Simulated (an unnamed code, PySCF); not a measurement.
B(Cl)(Me)(OSiH3) (CH6BClOSi), SMILES CB(Cl)O[SiH3].

Geometry: r2SCAN-D4/def2-SVP. This is a generated structure with no PubChem entry under its InChIKey; it may be hypothetical. Other conformers were not sampled.

Vertical ionisation energy (IE) and electron affinity (EA) in eV. Rows of orbital energies are one-electron estimates. Where ΔSCF, EOM or ADC give a negative EA the extra electron is unbound and the value depends on the basis.

```tsv
level	IE	EA
−ε(HOMO), −ε(LUMO), CAM-B3LYP/def2-TZVP (PySCF)	10.06	-0.87
−ε(HOMO), −ε(LUMO), PBE/def2-TZVP (PySCF)	7.24	1.08
ΔSCF, PBE0/def2-SVPD (unnamed code), final states of multiplicity 2 and 2	10.78	-0.94
ΔSCF, PBE/def2-SVPD (unnamed code), final states of multiplicity 2 and 2	10.22	-0.76
```

### Question
What vertical singlet–triplet gap does ΔSCF give with PBE0/def2-SVPD (unnamed code) and with PBE/def2-SVPD (unnamed code)? (Estimate from the structure and the level; the computed values follow.)

### Answer
6.55 and 6.09 eV (triplet above singlet where positive).
